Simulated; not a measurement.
Which is lower?

Two relaxed structures of C2H3BN, doublet (PBE0-D4/def2-TZVP; forces vanish, vibrations not checked).

A:

C1  (-0.324, -2.231, 1.262)
C2  (-0.341, -1.199, 0.507)
B3  (0.528, 0.990, -0.136)
N4  (-0.343, -0.140, -0.276)
H5  (-1.025, -0.153, -1.028)
H6  (1.316, 0.979, 0.751)
H7  (0.402, 1.871, -0.927)
(Å)

B:

```
7
angstrom
C -0.1417 -2.3925 1.2548
C -0.1244 -1.3444 0.6450
B -0.2221 -0.1175 -0.1856
N 0.4881 1.0588 -0.1852
H -0.1579 -3.3136 1.7897
H 1.2474 1.2469 0.4546
H 0.3009 1.8135 -0.8226
```

Program: an electronic-structure code. Basis: def2-TZVPP. Cores are frozen in the correlated methods; orbitals are unrestricted. B3LYP uses VWN-RPA correlation.

(1) Which structure is lower at CCSD(T), and by how much? (Judge from chemistry; the value comes from the calculation.)

The T1 diagnostic stays at or below 0.030. ⟨S²⟩ of the unrestricted Hartree–Fock references: 0.76 to 0.87 (a pure state has 0.75). The unrestricted reference is spin-contaminated, which hurts MP2 most.

Answers

(1) Computed: B, by 2.124 eV (electronic energy, against the other). By their contacts, A is C₂H₃BN ([BH2][NH][C][C]) and B is C₂H₃BN ([CH][C][B][NH2]).

All methods give the same order:

```csv
method,E(B) − E(A) (eV)
PBE-D4,-2.236
r2SCAN-D4,-2.263
PBE0-D4,-2.185
B3LYP-D4,-2.078
wB97M-V,-1.979
HF,-1.821
MP2,-2.233
CCSD,-2.076
CCSD(T),-2.124
```

Labels in which every atom is bracketed show which atoms are joined, not bond orders.

For scale, one of the runs: CCSD(T)/def2-TZVPP, 166 basis functions, launched by `dft run in.yaml --threads 2 --pin off --events-out ev --progress --plain --max-ram 4352MiB`. The run took 2.5 min on 2 CPU threads of an Arm Neoverse V1 (shared host), with 3.4 GiB of host memory at its peak.
